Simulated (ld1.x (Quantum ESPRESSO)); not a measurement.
## Pseudopotential generation for Si (Z = 14): PAW, LDA (PZ), non-relativistic.

The input file (ld1.x (Quantum ESPRESSO) 7.5):

```
&input
   title='Si', zed=14., rel=0, dft='PZ', iswitch=3,
   config='[Ne] 3s1 3p0 3d-2',
   nld=3, rlderiv=2.35, eminld=-5.0, emaxld=5.0, deld=0.02
 /
 &inputp
   pseudotype=3, lpaw=.true., tm=.true., lloc=-1, rcloc=1.55,
   nlcc=.true., new_core_ps=.true., rcore=1.25,
   which_augfun='PSQ', rmatch_augfun=0.90,
   file_pseudopw='Si.UPF', file_wfcaegen='ae.wfc', file_wfcncgen='nc.wfc', file_beta='beta', file_chi='chi', file_wfcusgen='us.wfc'
 /
6
3S  1  0   1.00   0.00  1.20  1.65  0.0
3S  1  0   0.00  -1.65  1.20  1.65  0.0
3P  2  1   0.00   0.00  1.55  2.15  0.0
3P  2  1   0.00  -0.95  1.55  2.15  0.0
3D  3  2  -2.00   0.40  1.45  1.85  0.0
3D  3  2  -2.00   2.55  1.45  1.85  0.0
 &test
   configts(1)='3s1 3p0'
 /
```

Command:

```bash
ld1.x < Si.in > Si.out
```

Resulting log (shortened: banner, matrices, multipoles, cross overlaps and the repeated all-electron block are left out):

```
[... start of the log left out ...]
     s(2P/2P) =  1.000000  <r> =   0.5352  <r2> =    0.3608  r(max) =   0.3861
     s(3S/3S) =  1.000000  <r> =   1.8451  <r2> =    3.8855  r(max) =   1.6257
     s(3P/3P) =  1.000000  <r> =   2.0394  <r2> =    4.7915  r(max) =   1.7967

     ------------------------ End of All-electron run ------------------------

     --------------------- Generating PAW atomic setup --------------------

      Generating local potential from pseudized AE potential:
      Matching radius rcloc =   1.5500

      Local pseudo, rcloc= 1.546 Estimated cut-off energy=     9.40 Ry

      Computing core charge for nlcc:

       r > 1.25 : true rho core
      Core charge pseudized with two Bessel functions
      Integrated core pseudo-charge :   3.09
      Wfc-us  3S rcutus= 1.667  Estimated cut-off energy=    16.13 Ry
      Wfc-us  3S rcutus= 1.667  Estimated cut-off energy=    18.31 Ry
      Wfc-us  3P rcutus= 2.140  Estimated cut-off energy=    16.97 Ry
      Wfc-us  3P rcutus= 2.140  Estimated cut-off energy=    21.65 Ry
      Wfc-us  3D rcutus= 1.842  Estimated cut-off energy=    37.88 Ry
      Wfc-us  3D rcutus= 1.842  Estimated cut-off energy=    56.08 Ry

     Required augmentation: PSQ   radius:    0.900000

     Q pseudized with Bessel functions
     Expected ecutrho=     531.3716 due to l1=  2   l2=  2

 %%%%%%%%%%%%%%%%%%%%%%%%%%%%%%%%%%%%%%%%%%%%%%%%%%%%%%%%%%%%%%%%%%%%%%%%%%%%%%
     Error in routine new_paw_hamiltonian (1):
     negative rho
 %%%%%%%%%%%%%%%%%%%%%%%%%%%%%%%%%%%%%%%%%%%%%%%%%%%%%%%%%%%%%%%%%%%%%%%%%%%%%%

     stopping ...
```

The run stopped because the spherical valence density built from the smooth waves and the augmentation charge turned negative at some radius.

The run took about 0.08 s on one core of a shared server CPU.
